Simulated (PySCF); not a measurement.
Point-charge models of `S([SiH3])C(=C)[SiH2]OC(C)=S` against its computed dipole.

Coordinates (GFN2-xTB, Å) and charges (e) from the PBE0/pcSseg-1 density (PySCF):

| atom | x | y | z | Mulliken | IAO | Hirshfeld | ESP-fitted |
| --- | --- | --- | --- | --- | --- | --- | --- |
| C1 | 0.998 | -0.758 | -0.425 | -0.0874 | -0.3080 | -0.1057 | -0.2577 |
| C2 | 1.041 | 0.439 | 0.148 | -0.6137 | -0.3742 | -0.1058 | -0.1919 |
| Si3 | -0.452 | 1.488 | 0.622 | +0.9498 | +0.9802 | +0.3781 | +0.6306 |
| O4 | -1.840 | 0.862 | -0.041 | -0.5340 | -0.5338 | -0.1636 | -0.3580 |
| C5 | -2.520 | -0.198 | 0.325 | -0.0004 | +0.1628 | +0.1266 | +0.4296 |
| C6 | -3.732 | -0.481 | -0.500 | -0.1909 | -0.4435 | -0.1218 | -0.5851 |
| S7 | -2.082 | -1.124 | 1.590 | -0.1420 | -0.1683 | -0.1517 | -0.2988 |
| S8 | 2.543 | 1.289 | 0.550 | -0.2149 | -0.1237 | -0.0723 | -0.2503 |
| Si9 | 4.080 | -0.223 | 0.551 | +0.4302 | +0.5400 | +0.3063 | +0.3599 |
| H10 | 1.877 | -1.322 | -0.695 | +0.1407 | +0.1453 | +0.0449 | +0.1520 |
| H11 | 0.051 | -1.223 | -0.641 | +0.1314 | +0.1582 | +0.0373 | +0.1551 |
| H12 | -0.562 | 1.592 | 2.071 | -0.0594 | -0.1138 | -0.0709 | -0.1007 |
| H13 | -0.482 | 2.754 | -0.094 | -0.0921 | -0.1242 | -0.0743 | -0.0907 |
| H14 | -3.463 | -0.506 | -1.555 | +0.1400 | +0.1685 | +0.0566 | +0.1961 |
| H15 | -4.457 | 0.323 | -0.365 | +0.1480 | +0.1731 | +0.0599 | +0.2008 |
| H16 | -4.179 | -1.425 | -0.203 | +0.1430 | +0.1727 | +0.0511 | +0.1505 |
| H17 | 4.353 | -0.658 | -0.815 | -0.0555 | -0.1165 | -0.0691 | -0.0586 |
| H18 | 3.614 | -1.323 | 1.383 | -0.0394 | -0.1032 | -0.0641 | -0.0527 |
| H19 | 5.203 | 0.503 | 1.117 | -0.0536 | -0.0917 | -0.0615 | -0.0301 |

Form Σ q r in debye for every column and set it beside the full dipole.

The full density gives (0.27, -0.45, -1.69) D, 1.77 D in size; dipole vectors point from the negative to the positive end.

```
    scheme     μx     μy     μz  size (D)  share of the full size (%)  angle to the full dipole (°)
  Mulliken  -0.06  -1.11  -0.57      1.25                          71                            49
       IAO   1.42   0.68   0.03      1.58                          89                            89
 Hirshfeld   0.31   0.45  -0.75      0.92                          52                            45
ESP-fitted   0.29  -0.41  -1.76      1.83                         103                             2
```

Which set comes closest?

Length of the difference vector: ESP-fitted 0.08 D, Hirshfeld 1.30 D, Mulliken 1.34 D, IAO 2.36 D. Closest: ESP-fitted. 

What is left for the Hirshfeld atoms' own dipoles?

The shares of the density sum to the whole, so what Σ q r misses lies in dipoles about the nuclei. The atomic dipoles sum to (0.27, -0.45, -1.69) − (0.31, 0.45, -0.75) = (-0.04, -0.90, -0.94) D, 1.30 D in size.

With the origin at the mean of the coordinates, (-0.001, 0.000, 0.159) Å, which are the largest single terms, by size, of the ESP-fitted dipole along the direction of the full one?

Si3 -2.69, S7 +2.01, H14 +1.16, H12 +1.12, C1 -1.12 D; all 19 atoms together +1.83 D. The single terms depend on the origin, their sum doesn't.

Give the size of the full dipole in other units.

1.77 D = 0.697 au = 0.369 e·Å = 5.91 × 10⁻³⁰ C·m.

Geometry: GFN2-xTB, one conformer, isolated molecule.

Shape of the structure used: `[CH2:1]=[C:2]([SiH2:3][O:4][C:5]([CH3:6])=[S:7])[S:8][SiH3:9]`: C1–C2–Si3–O4 -11°, C2–Si3–O4–C5 75°, Si3–O4–C5–C6 180°, C1–C2–S8–Si9 -19°.

The PBE0/pcSseg-1 NMR shielding run behind this (19 atoms in its input) took 1.8 min of wall time on one thread of Arm Neoverse N1, with a peak memory of 1.1 GiB. The host was shared with other jobs.
